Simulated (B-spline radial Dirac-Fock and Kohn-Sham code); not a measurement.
## Auger decay of the 4f7/2 hole in Th⁵⁺

System: thorium as Th⁵⁺ in the configuration 1s2 2s2 2p6 3s2 3p6 3d10 4s2 4p6 4d10 4f14 5s2 5p6 5d10 6s2 6p5.

Input file task.json (cfg lists n, l and occupation; rrms is the nuclear radius in fm):

```json
{"items": [{
  "Z": 90,
  "q": 5,
  "cfg": [[1, 0, 2], [2, 0, 2], [2, 1, 6], [3, 0, 2], [3, 1, 6], [3, 2, 10], [4, 0, 2], [4, 1, 6], [4, 2, 10], [4, 3, 14], [5, 0, 2], [5, 1, 6], [5, 2, 10], [6, 0, 2], [6, 1, 5]],
  "A": 232,
  "rrms": 5.7848,
  "do": ["binding", "quiet", "decay"],
  "holes": ["K", "L1", "L2", "L3", "M1", "M2", "M3", "M4", "M5", "N1", "N2", "N3", "N4", "N5", "N6", "N7"]
}]}
```

Command: `python xray_run.py task.json out`

These are calculated numbers from a radial finite-basis atomic code; the model is independent-particle rates on relativistic LDA orbitals of the hole state (multipoles up to L = 3, Coulomb Auger matrix elements, transition energies from Dirac-Fock). Kinetic energies are configuration averages from the vacuum level; the two-hole energies are estimated from single-hole states.

```csv
transition,kinetic energy (eV),width (meV),share (%)
N7-O2P2,6.32,0.242,0.4
N7-O2P3,16.12,0.891,1.4
N7-O3P1,–,5.79,9.4
N7-O3P2,–,1.84,3.0
N7-O3P3,–,6.14,10.0
N7-O4O4,69.52,1.50,2.4
N7-O4O5,76.35,15.8,25.7
N7-O5O5,83.64,13.9,22.7
N7-O4P1,126.7,0.604,1.0
N7-O5P1,133.7,1.55,2.5
N7-O4P2,148.3,0.566,0.9
N7-O5P2,155.1,1.47,2.4
N7-O4P3,158.1,3.25,5.3
N7-O5P3,165.1,7.18,11.7
N7-P1P3,213.3,0.342,0.6
```

A dash stands for an energy that rests on an unreliable hole state.

The listed channels hold 99 % of the non-radiative rate. Summed by principal shells, of 0.0615 eV in all: NOO 50.8 %, NOP 48.0 %, NPP 1.2 %.
